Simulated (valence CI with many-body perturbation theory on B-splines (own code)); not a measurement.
# Sensitivity of CI+MBPT for Ra LVII

Computed by relativistic CI+MBPT: four valence electrons over a frozen Dirac-Fock core [Ar] 3d10, a basis of 6 s, 6 p, 5 d, 3 f, 1 g functions for each j, with the one-electron correlation potential Σ1 (screened to all orders), the two-electron term Σ2, the three-electron term Σ3, Breit, model QED; selected single and double excitations, second order for the rest, scaled by the run's own slope (own B-spline code, finite nucleus).

The last digits are not significant, and no measured levels were compared; by estimate large intervals hold to a few tenths of a per cent, small ones and those within an open d or f shell to about a per cent.

The reference run has the lowest level (4s^2 4p1/2^2) J=0 and an ionisation energy of 3684.45 eV. Its largest variational space holds 9993 state functions.

Levels are named by their leading jj configuration (3d3/2^4 stands for four electrons in 3d with j = 3/2), which in mixed levels can hold well under half, so a name can repeat and another be missing.

Changed runs:
A. cutoff of virtual states (hartree) 15488 → 24000
B. logarithmic knot step 0.27 → 0.2
C. orbitals per symmetry with explicit Σ2 and valence Breit (the others get mean screening factors) 5 → 2
D. correlating orbitals by l 3 3 3 2 1 → 0 0 0 0 0 (bad on purpose)

Excitation energies of the reference run in cm⁻¹, and shifts in cm⁻¹:

| Level | Reference | A | B | C | D |
| --- | --- | --- | --- | --- | --- |
| (4s^2 4p1/2 4p3/2) J=1 | 1925890 | +15 | +0.4 | +43 | -497 |
| (4s^2 4p1/2 4p3/2) J=2 | 1969940 | +15 | +0.5 | +38 | -10 |
| (4s 4p1/2^2 4p3/2) J=2 | 3011900 | +14 | +0.9 | +16 | -557 |
| (4s 4p1/2^2 4p3/2) J=1 | 3162350 | +15 | +1.0 | +31 | +133 |
| (4s^2 4p1/2 4d3/2) J=2 | 3565410 | +23 | +2.1 | -13 | +94 |
| (4s^2 4p1/2 4d3/2) J=1 | 3762450 | +23 | +2.0 | +15 | +1432 |
| (4s^2 4p3/2^2) J=2 | 3929860 | +29 | +0.9 | +92 | -340 |
| (4s^2 4p3/2^2) J=0 | 4025020 | +29 | +0.9 | +116 | +390 |
| (4s^2 4p1/2 4d5/2) J=2 | 4073690 | +24 | +2.6 | +22 | +347 |
| (4s^2 4p1/2 4d5/2) J=3 | 4083550 | +25 | +2.6 | +16 | +851 |
| (4s 4p1/2^2 4d3/2) J=1 | 4663940 | +23 | +2.5 | -8.5 | +29 |
| (4s 4p1/2^2 4d3/2) J=2 | 4704310 | +23 | +2.5 | -11 | +420 |
| Ionisation energy (eV) | 3684.45 | +0.003 | +0.0012 | +0.026 | -0.28 |

Timing: 5 timed runs behind this took 25 to 48 s of wall time each (median 42 s), on one thread of Arm Neoverse N1. The hosts were shared with other jobs, which can slow a run.
